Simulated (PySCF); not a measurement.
How the method changes the constants of CmP

State: octet, about 7.1 electrons in the 5f shell (Mulliken). Set-up: PySCF, spin-free X2C with a Gaussian nucleus, basis sets Cm ANO-RCC-VDZP, P ANO-RCC-VDZP. De refers to Cm (5f7 6d1 7s2) + P in their high-spin ground configurations, without counterpoise correction. The functionals are run spin-unrestricted. A positive dipole means Cm(−)P(+). Levels whose curve was spin-contaminated or gave no clean fit are not listed.

```csv
Level,Re (Å),ωe (cm⁻¹),De (eV),μ (D)
ROHF,2.393,421,n/a,-8.46
PBE,2.363,404,3.66,-6.00
TPSS,2.360,412,3.63,-6.30
r²SCAN,2.357,412,3.29,-6.32
PBE0,2.358,417,2.93,-6.45
MN15,2.335,417,2.46,-5.68
```

The bond length runs from 2.335 Å (MN15) to 2.393 Å (ROHF). De spans 2.46 eV (MN15, hybrid meta-GGA) to 3.66 eV (PBE, GGA).

These are scalar-relativistic numbers at best; spin–orbit coupling would shift them, the dissociation energy most. UHF is strongly spin-contaminated for CmP, so the ROHF reference used there is far from stable. With d or f electrons several states lie close, and the lowest PBE0 determinant need not be the measured ground state.

The whole job (state search and all levels along the bond) took about 26 min on 2 threads of Arm Neoverse V1 (shared host), peak memory 2.4 GiB.
